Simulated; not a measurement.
The numbers below are computed, except where a source is named.
Problem. The mean radii <r> (bohr) of the occupied orbitals of an atom or ion are listed with their occupations. Level of theory: scalar-relativistic Kohn-Sham, LB94 model potential, spin-unpolarised, spherical densities, finite nucleus; Fermi nuclear charge, rms radius of each element as measured or else 0.836 A^(1/3) + 0.57 fm (a radial shooting solver on a logarithmic mesh with Libxc functionals).

orbital  occ.      <r>
1s          2  0.01049
2s          2  0.04401
2p          6  0.04351
3s          2   0.1145
3p          6   0.1229
3d         10   0.1131
4s          2   0.2449
4p          6   0.2718
4d         10   0.2805
4f         14   0.2673
5s          2   0.4858
5p          6   0.5597
5d         10   0.6369
6s          2    1.017
6p          6    1.279
5f         14   0.7982
7s          2    2.548
6d          5    1.909

Name the element and its charge.

Solution. Z = 108, hassium, charge +1: Hs+ in [Rn] 5f14 6d5 7s2. The 1s radius gives Z: for a bare nucleus <r> = (2 gamma + 1)/(2Z) with gamma = sqrt(1 - (Z/c)^2), 0.01033 bohr for Z = 108, and screening makes it slightly larger (0.01049 here). The occupations add up to 107, and the charge is Z minus that.

The calculation behind this took 1.1 s (wall time) on one thread (processor not recorded).
